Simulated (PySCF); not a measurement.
# The second ionisation energy along the 6p block

All values are computed (PySCF 2.14, energy differences of UHF-based or UKS calculations, no spin-orbit coupling). Values in eV. The last column holds reference values (NIST; (s) semi-empirical, (t) theoretical, else measured). Unmarked ones compare directly (S terms, centres of terms, or small fine structure); those marked * lie between the lowest fine-structure levels and include a spin-orbit shift.

```
                               element                                   configurations  MP2 (valence)  SCS-MP2 (valence)  CCSD (valence)     PBE    PBE0  r2SCAN           reference
Tl (aug-cc-pVTZ-PP with ECP60MDF, ECP)          [Xe] 4f14 5d10 6s2 → [Xe] 4f14 5d10 6s1         18.911             19.020          19.107  20.511  20.193  20.328              20.428
Pb (aug-cc-pVTZ-PP with ECP60MDF, ECP)      [Xe] 4f14 5d10 6s2 6p1 → [Xe] 4f14 5d10 6s2         13.385             13.372          13.438  13.704  13.732  13.802              13.869
Bi (aug-cc-pVTZ-PP with ECP60MDF, ECP)  [Xe] 4f14 5d10 6s2 6p2 → [Xe] 4f14 5d10 6s2 6p1         15.581             15.523          15.618  15.767  15.826  15.912            16.703 *
Po (aug-cc-pVTZ-PP with ECP60MDF, ECP)  [Xe] 4f14 5d10 6s2 6p3 → [Xe] 4f14 5d10 6s2 6p2         17.828             17.718          17.836  17.839  17.941  18.071    19.3 ± 1.7 (s) *
At (aug-cc-pVTZ-PP with ECP60MDF, ECP)  [Xe] 4f14 5d10 6s2 6p4 → [Xe] 4f14 5d10 6s2 6p3         17.259             17.317          17.381  17.720  17.721  17.667  17.88 ± 0.02 (s) *
Rn (aug-cc-pVTZ-PP with ECP60MDF, ECP)  [Xe] 4f14 5d10 6s2 6p5 → [Xe] 4f14 5d10 6s2 6p4         19.535             19.538          19.570  19.829  19.869  19.824  18.99 ± 0.06 (t) *
```

For Bi, Po, At, Rn a determinant mixes LS terms or the coupling is close to jj, so these rows are model values.

"Valence" correlates the outer s and p shells and, in groups 3 to 12 and the f block, the outer d or f shell, open or full, or the next shell where the ion has no valence electron left; the wider scheme adds the next inner shell.
